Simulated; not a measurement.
Reactions of CH5FN2OSi, SMILES `C=N[Si](N)(O)F`.

Program: an electronic-structure code. Geometries: PBE0-D4/def2-TZVP. ΔE: electronic, gas phase. CCSD(T)/CBS is the MP2 limit (def2-TZVPP, def2-QZVPP) plus CCSD(T) − MP2 in def2-TZVPP, frozen cores. This one scheme is used for every species. Functionals use def2-TZVPP. B3LYP here is the variant with VWN-RPA as its local correlation; programs differ in this. def2 core potentials past Kr. For Br, Ga, Ge, Sn outer-core shells are correlated without core-valence functions, which leaves a few kJ/mol of doubt a bond. Scalar relativity is left out up to krypton. Each species was taken in one conformer, which may not be the lowest.

```json
{"reaction": "`C=N[Si](N)(O)F` + `C=CCF` → `C=C[Si](N)(O)F` + `C=NCF`", "B3LYP-D4 (kJ/mol)": "44", "CCSD/CBS(def2) (kJ/mol)": "47", "r2SCAN-D4 (kJ/mol)": "43", "ωB97X-V (kJ/mol)": "43", "CCSD(T)/CBS(def2) (kJ/mol)": "45"}
{"reaction": "`C=N[Si](N)(O)F` + HBr → `N[Si](O)(F)Br` + `C=N`", "B3LYP-D4 (kJ/mol)": "-40", "CCSD/CBS(def2) (kJ/mol)": "-46", "r2SCAN-D4 (kJ/mol)": "-45", "ωB97X-V (kJ/mol)": "-44", "CCSD(T)/CBS(def2) (kJ/mol)": "-46"}
{"reaction": "`C=N[Si](N)(O)F` + `CBCl` → `N[Si](O)(F)Cl` + `C=NBC`", "B3LYP-D4 (kJ/mol)": "-70", "CCSD/CBS(def2) (kJ/mol)": "-60", "r2SCAN-D4 (kJ/mol)": "-73", "ωB97X-V (kJ/mol)": "-61", "CCSD(T)/CBS(def2) (kJ/mol)": "-61"}
{"reaction": "`C=N[Si](N)(O)F` + `[CH3][GeH2][Br]` → `N[Si](O)(F)Br` + `C=[N][GeH2][CH3]`", "B3LYP-D4 (kJ/mol)": "45", "CCSD/CBS(def2) (kJ/mol)": "41", "r2SCAN-D4 (kJ/mol)": "42", "ωB97X-V (kJ/mol)": "43", "CCSD(T)/CBS(def2) (kJ/mol)": "39"}
{"reaction": "`C=N[Si](N)(O)F` + `[CH3][SnH2][F]` → `N[Si](O)(F)F` + `C=[N][SnH2][CH3]`", "B3LYP-D4 (kJ/mol)": "-32", "CCSD/CBS(def2) (kJ/mol)": "-42", "r2SCAN-D4 (kJ/mol)": "-35", "ωB97X-V (kJ/mol)": "-32", "CCSD(T)/CBS(def2) (kJ/mol)": "-42"}
{"reaction": "`C=N[Si](N)(O)F` + `B[S][AlH2]` → `BS[Si](N)(O)F` + `C=[N][AlH2]`", "B3LYP-D4 (kJ/mol)": "13", "CCSD/CBS(def2) (kJ/mol)": "25", "r2SCAN-D4 (kJ/mol)": "13", "ωB97X-V (kJ/mol)": "20", "CCSD(T)/CBS(def2) (kJ/mol)": "23"}
{"reaction": "`C=N[Si](N)(O)F` + `C=[CH][GeH3]` → `C=N[SiH](N)O` + `F/C=[CH]/[GeH3]`", "B3LYP-D4 (kJ/mol)": "221", "CCSD/CBS(def2) (kJ/mol)": "234", "r2SCAN-D4 (kJ/mol)": "221", "ωB97X-V (kJ/mol)": "217", "CCSD(T)/CBS(def2) (kJ/mol)": "231"}
{"reaction": "`C=N[Si](N)(O)F` + `NC(N)(F)F` → `C=N[Si](N)(N)F` + `NC(O)(F)F`", "B3LYP-D4 (kJ/mol)": "51", "CCSD/CBS(def2) (kJ/mol)": "52", "r2SCAN-D4 (kJ/mol)": "51", "ωB97X-V (kJ/mol)": "50", "CCSD(T)/CBS(def2) (kJ/mol)": "52"}
{"reaction": "`C=N[Si](N)(O)F` + `[F][Ga]([SH])[Cl]` → `C=N[Si](O)(F)Cl` + `[NH2][Ga]([F])[SH]`", "B3LYP-D4 (kJ/mol)": "43", "CCSD/CBS(def2) (kJ/mol)": "38", "r2SCAN-D4 (kJ/mol)": "41", "ωB97X-V (kJ/mol)": "41", "CCSD(T)/CBS(def2) (kJ/mol)": "37"}
{"reaction": "`C=N[Si](N)(O)F` + `C=O` → `N[SiH](O)F` + `C=NC=O`", "B3LYP-D4 (kJ/mol)": "40", "CCSD/CBS(def2) (kJ/mol)": "47", "r2SCAN-D4 (kJ/mol)": "34", "ωB97X-V (kJ/mol)": "38", "CCSD(T)/CBS(def2) (kJ/mol)": "45"}
```

Largest T1 diagnostic: 0.016, for `C=NC=O`.

Wall-clock times of runs on species here (2 to 12 atoms): PBE0-D4/def2-TZVPP single point (30 runs), 0.35 to 4.5 s each; r2SCAN-D4/def2-TZVPP single point (30 runs), 0.75 to 7.5 s each; wB97X-V/def2-TZVPP single point (30 runs), 0.95 to 14 s each; MP2/def2-QZVPP single point (23 runs), 8.5 to 34 s each; PBE0-D4/def2-TZVP relaxation (30 runs), 2.5 s to 2.3 min each; PBE0-D4/def2-TZVP vibrational analysis (23 runs), 3.5 s to 3.8 min each. They ran on 2 to 4 threads of various AMD EPYC, Arm Neoverse and Intel Xeon processors (where recorded). Some hosts were shared, and the program was a development build.
